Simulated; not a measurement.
A set of 12 reactions (group exchange), with CCSD(T)/CBS values in kJ/mol:

```json
{"reaction": "`O=CO[SiH2][SiH2]O` + `FCC1CO1` → `O[SiH2][SiH2]F` + `O=COCC1CO1`", "ΔE": "-40.3"}
{"reaction": "`[CH3][Sb]([SiH3])[SH]` + `B[SiH2][SiH3]` → `B[SiH2][SiH2][SiH3]` + `[CH3][SbH][SH]`", "ΔE": "29.0"}
{"reaction": "`[CH3][Al]([NH2])[Cl]` + `N#COCN` → `[NH2][Al]([NH2])[Cl]` + `CCOC#N`", "ΔE": "-92.0"}
{"reaction": "`Cc1ccsc1` + `C=C(C)C=O` → `C=C(C)C(C)=O` + `c1ccsc1`", "ΔE": "-12.2"}
{"reaction": "`O[SiH](O)CCl` + `[GeH3][SeH]` → `Cl[CH2][GeH2][SeH]` + `O[SiH2]O`", "ΔE": "16.1"}
{"reaction": "`[OH][Ge]([Cl])([Cl])[Cl]` + `N=CF` → `[OH][GeH]([Cl])[Cl]` + `N=C(F)Cl`", "ΔE": "121.1"}
{"reaction": "`[BH2][GaH][CH2][SiH2]F` + CH₄ → `[BH2][GaH][CH3]` + `C[SiH2]F`", "ΔE": "23.1"}
{"reaction": "`CN[Si](Cl)(Cl)Cl` + `FCCl` → `CC(F)Cl` + `N[Si](Cl)(Cl)Cl`", "ΔE": "-60.3"}
{"reaction": "`CO[SiH](C)F` + SiH₄ → `CO[SiH](C)[SiH3]` + H–F", "ΔE": "167.9"}
{"reaction": "`BCC(N)F` + `FC(F)F` → `BC(F)(F)F` + `CC(N)F`", "ΔE": "21.9"}
{"reaction": "`NB(Cl)Cl` + `C=C(O)OC=S` → `NB(Cl)OC=S` + `C=C(O)Cl`", "ΔE": "-18.7"}
{"reaction": "`C=[C](C)[AlH2]` + `F[SiH](Cl)[GeH3]` → `F[SiH]([AlH2])[GeH3]` + `C=C(C)Cl`", "ΔE": "155.7"}
```

Program: an electronic-structure code. Geometries: PBE0-D4/def2-TZVP. ΔE: electronic, gas phase. CBS: MP2 limit from def2 TZ/QZ plus the TZ coupled-cluster correction, frozen cores. This one scheme is used for every species. Functionals use def2-TZVPP. def2 core potentials past Kr. For Ga, Ge, Sb, Se outer-core shells are correlated without core-valence functions, which leaves a few kJ/mol of doubt a bond. Scalar relativity is left out up to krypton. Each species was taken in one conformer, which may not be the lowest.

(1) Give the mean, mean absolute and largest difference (level minus CCSD(T)/CBS, kJ/mol) for: PBE-D4, r2SCAN-D4, PBE0-D4, B2PLYP, PBE, r2SCAN, HF/def2-TZVPP, SCS-MP2/def2-TZVPP, CCSD(T)/def2-TZVPP, HF/def2-QZVPP, SCS-MP2/def2-QZVPP, HF/CBS(def2), MP2/CBS(def2), CCSD/CBS(def2). (An estimate is asked.)

The largest T1 diagnostic in the set is 0.016, for `C=C(O)OC=S` (customary mark 0.02).

CCSD(T)/CBS is a level of theory with its own doubt, and the functionals carry their triple-zeta basis error, so these figures describe this set and don't rank the functionals.

Answers

(1) The calculation gave: 
| level | mean | mean absolute | largest |
| --- | --- | --- | --- |
| PBE-D4 | -1.0 | 10.2 | -22.2 |
| r2SCAN-D4 | 1.2 | 5.5 | 10.8 |
| PBE0-D4 | 0.1 | 7.2 | -14.7 |
| B2PLYP | 1.4 | 3.5 | 12.5 |
| PBE | -1.7 | 9.7 | -23.3 |
| r2SCAN | 1.1 | 5.8 | 11.1 |
| HF/def2-TZVPP | 3.6 | 9.1 | 35.0 |
| SCS-MP2/def2-TZVPP | 1.5 | 3.5 | 12.3 |
| CCSD(T)/def2-TZVPP | 0.4 | 1.7 | -5.1 |
| HF/def2-QZVPP | 3.6 | 9.7 | 37.3 |
| SCS-MP2/def2-QZVPP | 1.3 | 3.9 | 11.8 |
| HF/CBS(def2) | 3.6 | 9.8 | 37.6 |
| MP2/CBS(def2) | 1.6 | 3.8 | 10.9 |
| CCSD/CBS(def2) | 0.1 | 1.6 | -4.8 |

Wall-clock times of runs on species here (2 to 15 atoms): PBE-D4/def2-TZVPP single point (48 runs), 0.2 to 10 s each on 2 to 8 threads, plus one NVIDIA H100 GPU for 3 of the runs; PBE0-D4/def2-TZVPP single point (48 runs), 0.15 to 9.5 s each on 2 to 8 threads, plus one NVIDIA H100 GPU for 3 of the runs; MP2/def2-QZVPP single point (40 runs), 3.3 to 53 s each on 2 to 8 threads, plus one NVIDIA H100 GPU for 3 of the runs; CCSD(T)/def2-QZVPP single point (8 runs), 0.75 s to 5.7 min each on 2 to 4 threads, plus one NVIDIA H100 GPU for 2 of the runs; CCSD(T)/def2-TZVPP single point (48 runs), 0.25 s to 19 min each on 2 to 8 threads, plus one NVIDIA H100 GPU for 7 of the runs; PBE0-D4/def2-TZVP vibrational analysis (37 runs), 1.2 s to 4.3 min each on 2 to 8 threads. They ran on various AMD EPYC, Arm Neoverse and Intel Xeon processors (where recorded). Some hosts and some GPUs were shared, so the times are rough. The program was a development build.
